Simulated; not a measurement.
Abridged output of a molecular run:

```
Functional definition: HF
790 factors; integrals over basis functions are off by at most 1.1e-3 eV
mean field evaluation 1: about -74952.3308 eV, gradient 3.2e1 eV
mean field evaluation 2: about -74952.3383 eV, gradient 3.2e1 eV
mean field evaluation 4: about -74955.0128 eV, gradient 3.3e0 eV
mean field evaluation 8: about -74955.0718 eV, gradient 1.6e-1 eV
mean field evaluation 16: about -74955.0556 eV, gradient 1.3e0 eV
mean field -74955.07201836 eV, -2754.5480903020 hartree, gradient 3.2e-6 eV, S^2 0.000000; 0 other end points of the search recorded, 0 dependent functions left out; unrestricted orbitals would lower it
16 core orbitals not correlated: weight in the atoms' cores, before any rotation towards them, 1.000 or more for the frozen orbitals, at most 0.000 for the correlated occupied ones
reference -74955.07201836 eV, -2754.5480903020 hartree; 15, 15 occupied and 52, 52 virtual orbitals, 790 factors
second order -16.47231354 eV of doubles, -0.00000000 eV of singles
cycle   1  -15.96477433 eV  change    5.1e-1 eV  update   1.4e-1
cycle   2  -16.54776124 eV  change   -5.8e-1 eV  update   5.0e-2
cycle   3  -16.71715743 eV  change   -1.7e-1 eV  update   3.1e-2
cycle   4  -16.69406916 eV  change    2.3e-2 eV  update   1.0e-2
cycle   5  -16.68924497 eV  change    4.8e-3 eV  update   5.5e-3
cycle   6  -16.69228881 eV  change   -3.0e-3 eV  update   1.8e-3
cycle   7  -16.69152658 eV  change    7.6e-4 eV  update   8.6e-4
cycle   8  -16.69139956 eV  change    1.3e-4 eV  update   3.0e-4
cycle   9  -16.69157259 eV  change   -1.7e-4 eV  update   1.4e-4
cycle  10  -16.69162342 eV  change   -5.1e-5 eV  update   4.8e-5
cycle  11  -16.69159096 eV  change    3.2e-5 eV  update   1.8e-5
perturbative correction -0.68481042 eV, -0.0251663189 hartree
Total energy: -74972.44841974 eV, -2755.1866612749 hartree
```

Its atoms:

Cartesian coordinates in Å:
```
Se -2.0970 -1.4306 -0.6207
C -0.6945 -0.4642 -0.2368
O 0.0508 0.3543 -1.0004
Al 0.7544 0.3883 0.6248
H 1.9863 1.1522 1.2330
```

(1) Which basis set was used?
A. def2-TZVPP
B. def2-TZVPPD
C. cc-pV(T+d)Z
D. def2-SVP

(2) Write the keys of the input that set method, charge and spin (a neutral closed shell needs none for the last two).

Results:

(1) D. It gives 83 functions.

(2) 
```yaml
correlation: {method: ccsd_t}
```

Wall times of runs on this molecule (5 atoms): CCSD(T)/def2-SVP single point, 3.2 s; CCSD(T)/def2-TZVPP single point, 48 s. They ran on 2 threads of Arm Neoverse V1. The hosts were shared with other jobs. The program was a development build.
